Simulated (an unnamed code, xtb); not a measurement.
# Isomers of C5H8Cl2O in order of energy

9 gas-phase structures of C5H8Cl2O, from a drawn sample of its isomers (lower ones may exist). Each was relaxed with GFN2-xTB; where two conformers were screened, the lower at r2SCAN-D4/def2-SVP is listed:

A. `ClC(Cl)[C@@H]1CCOC1`, a singlet
B. `C[C@H](Cl)/C=C(/Cl)CO`, a singlet
C. `CO[C@@H]1C[C@H](Cl)[C@H]1Cl`, a singlet
D. `C[C@H](C=O)CC(Cl)Cl`, a singlet
E. `CC[C@H](C=O)C(Cl)Cl`, a singlet
F. `O=C[C@H](CCl)CCCl`, a singlet
G. `CC(=O)[C@H](C)C(Cl)Cl`, a singlet
H. `ClCC[C@@H]1O[C@H]1CCl`, a singlet
I. `CC[C@@H]1O[C@@H]1C(Cl)Cl`, a singlet

Question: Estimate their order in r2SCAN-D4/def2-SVP energy at these geometries, lowest first.

Answer: Calculated order at r2SCAN-D4/def2-SVP: G (0.0), D (6.1), F (7.0), E (9.3), A (10.0), B (16.3), H (25.7), C (25.9), I (28.1) kcal/mol. Less than 1 kcal/mol parts D and F; E and A; H and C, so the order within those pairs means little.

Energies above the lowest of each column, in kcal/mol; the last columns are at B3LYP/def2-SVP geometries and were run for some of them only (a dash: not run or not comparable):

| structure | GFN2-xTB | HF/STO-3G | r2SCAN-D4/def2-SVP | B3LYP/def2-SVP | CCSD(T)/def2-SVP + ΔMP2/def2-TZVPP |
| --- | --- | --- | --- | --- | --- |
| G | 6.2 | 23.5 | 0.0 | 0.0 | 0.0 |
| D | 13.6 | 27.5 | 6.1 | 4.8 | 5.3 |
| F | 15.9 | 24.3 | 7.0 | 5.1 | 5.6 |
| E | 16.1 | 30.2 | 9.3 | 8.4 | 8.6 |
| A | 0.0 | 0.0 | 10.0 | 11.6 | – |
| B | 16.5 | 43.5 | 16.3 | – | – |
| H | 15.6 | 28.6 | 25.7 | – | – |
| C | 11.1 | 16.7 | 25.9 | – | – |
| I | 16.9 | 35.2 | 28.1 | – | – |

CCSD(T)/def2-SVP + ΔMP2/def2-TZVPP puts G lowest of those it was run on; GFN2-xTB picks A, HF/STO-3G picks A. Some further structures that were screened fall inside this span and aren't listed. Flexible structures stand in one conformer each, not always the lowest. Frequencies (GFN2-xTB) were run for D, E, F, G alone. ΔMP2 is the change of the MP2 energy from the smaller to the larger basis.

Over these structures GFN2-xTB departs from r2SCAN-D4/def2-SVP by 8.6 kcal/mol on average once a common shift is removed. The r2SCAN-D4/def2-SVP energy: about 2 s on a shared host (unnamed code).

Hardware for the timed runs behind this: 4 threads of Arm Neoverse V2. The machines were shared, and the unnamed code was a development build.
